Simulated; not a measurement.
Results of a calculation; reference values are marked as such.
Species: Cf+. Configuration: [Rn] 5f10 6d0.5 7s0.5 (fractional occupations, a model configuration).

Code: a radial shooting solver on a logarithmic mesh with Libxc functionals. Model: Dirac Kohn-Sham, PBE, spin-unpolarised, spherical densities, point nucleus; open shells fill j = l - 1/2 first.

Energy parts (hartree):
| part | energy |
|---|---|
| total | -33108.9815 |
| kinetic | 42295.9163 |
| electron-nucleus | -87077.2218 |
| Hartree | 12212.0690 |
| exchange-correlation | -539.7450 |

Orbitals (lengths in bohr, moments of r in powers of bohr; <r^-3> diverges for s and p1/2; r(90%) holds 90 % of the orbital's charge):
orbital	occ.	eigenvalue (hartree)	<1/r>	<r^2>	<r^-3>	r(90%)	small-component weight
1s1/2	2	-4978.036	139.0	0.0002170	-	0.0231	1.49e-01
2s1/2	2	-952.7869	35.63	0.003165	-	0.0813	3.55e-02
2p1/2	2	-920.0652	35.45	0.002151	-	0.0700	3.56e-02
2p3/2	4	-726.2725	24.53	0.003310	44570	0.0848	2.92e-02
3s1/2	2	-245.3774	12.84	0.02055	-	0.197	1.23e-02
3p1/2	2	-230.5988	12.71	0.01835	-	0.190	1.22e-02
3p3/2	4	-185.1993	9.808	0.02440	11370	0.217	1.03e-02
3d3/2	4	-162.5926	9.712	0.01816	2036	0.193	1.02e-02
3d5/2	6	-153.7517	9.171	0.01975	1506	0.201	9.79e-03
4s1/2	2	-64.88639	5.502	0.09405	-	0.413	4.56e-03
4p1/2	2	-58.12358	5.380	0.09314	-	0.414	4.45e-03
4p3/2	4	-45.91379	4.387	0.1192	3107	0.467	3.73e-03
4d3/2	4	-35.40281	4.213	0.1167	529.6	0.471	3.52e-03
4d5/2	6	-33.21543	4.022	0.1247	380.3	0.486	3.35e-03
4f5/2	6	-19.36844	3.778	0.1142	97.56	0.482	3.01e-03
4f7/2	8	-18.76903	3.706	0.1179	90.50	0.489	2.94e-03
5s1/2	2	-14.91844	2.484	0.3888	-	0.831	1.56e-03
5p1/2	2	-12.17643	2.367	0.4167	-	0.866	1.45e-03
5p3/2	4	-9.07664	1.989	0.5342	784.2	0.980	1.18e-03
5d3/2	4	-5.10762	1.769	0.6534	113.6	1.10	9.72e-04
5d5/2	6	-4.64800	1.693	0.7025	80.06	1.14	9.13e-04
6s1/2	2	-2.27297	1.030	1.909	-	1.86	3.73e-04
6p1/2	2	-1.47233	0.9082	2.412	-	2.12	2.94e-04
6p3/2	4	-0.99994	0.7405	3.432	109.9	2.54	2.05e-04
5f5/2	6	-0.39144	1.149	1.747	10.20	1.92	4.57e-04
7s1/2	0.5	-0.33336	0.3456	14.75	-	5.27	4.43e-05
5f7/2	4	-0.33244	1.109	1.925	9.055	2.02	4.29e-04
6d3/2	0.5	-0.23646	0.4321	10.69	5.445	4.76	6.54e-05
6d5/2	0	-0.21584	0.4008	12.32	3.433	5.11	5.55e-05

The highest occupied level is 6d3/2 at -6.434 eV. The density falls to 0.001 e/bohr^3 at r = 4.30 bohr.

The calculation behind this took 0.25 s (wall time) on one thread (processor not recorded).
